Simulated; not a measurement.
Cost and result up the ladder for diborane 1,2-di Me (C2H10B2) (14 atoms). Total charge 0; singlet. Geometry: PBE0-D4/def2-SVP.

Cartesian coordinates in Å:
```
B -1.124 -0.229 -0.124
B 0.087 1.027 -0.519
C -0.779 -1.562 0.650
C 1.614 0.920 -0.132
H -2.254 0.002 -0.490
H -0.350 -0.038 -1.191
H -0.337 1.990 -1.116
H -0.723 0.863 0.527
H -1.386 -1.632 1.568
H 0.279 -1.666 0.932
H -1.055 -2.436 0.036
H 1.908 1.785 0.486
H 2.236 0.971 -1.041
H 1.884 0.004 0.414
```

The program on 2 threads of Arm Neoverse V1 on a shared host. Times are rough, and most runs start from the orbitals of an earlier one. r2SCAN0-D4/def2-TZVP serves as the yardstick here, not as an exact answer. Differences are given only for rows in sets of like size (and for xTB, whose basis is part of the method), since another set adds its own error. Binding counts from free atoms at the same level (B doublet, C triplet, H doublet; other spins of the atoms weren't run), without zero-point energy or a counterpoise term.

HSE06 is defined as in plane-wave codes, on full-range PBE exchange. Correlated methods freeze 4 core orbitals. Another isomer (singlet) lies 0.04 eV lower at PBE0-D4/def2-TZVP; other spin states weren't run for this one.

Correlated methods converge slowly with the basis.

```csv
level,functions,binding energy per atom (eV),difference from r2SCAN0-D4/def2-TZVP (eV)
CCSD(T)/def2-TZVP,184,3.63,-0.13
PBE0-D4/def2-SVP,106,3.81,–
PBE-D4/def2-TZVP (with forces),184,3.80,0.04
r2SCAN0-D4/def2-TZVP,184,3.76,0.00
PBE-D4/def2-SVP,106,3.82,–
BHLYP-D4/def2-TZVP,184,3.71,-0.05
HSE06-D4/def2-TZVP,184,3.78,0.02
HF/STO-3G,30,3.85,–
PBE0-D4/def2-TZVP,184,3.78,0.02
r2SCAN-D4/def2-TZVP,184,3.78,0.02
```

(1) Estimate how long each takes.

Answers

(1) HF/STO-3G 0.15 s; PBE-D4/def2-SVP 1.6 s; PBE0-D4/def2-SVP 1.6 s; BHLYP-D4/def2-TZVP 2.9 s; PBE0-D4/def2-TZVP 3.2 s; PBE-D4/def2-TZVP (with forces) 3.3 s; HSE06-D4/def2-TZVP 3.4 s; r2SCAN-D4/def2-TZVP 4.7 s; r2SCAN0-D4/def2-TZVP 4.9 s; CCSD(T)/def2-TZVP 58 s. On shared hardware such times vary by a factor of up to 3.
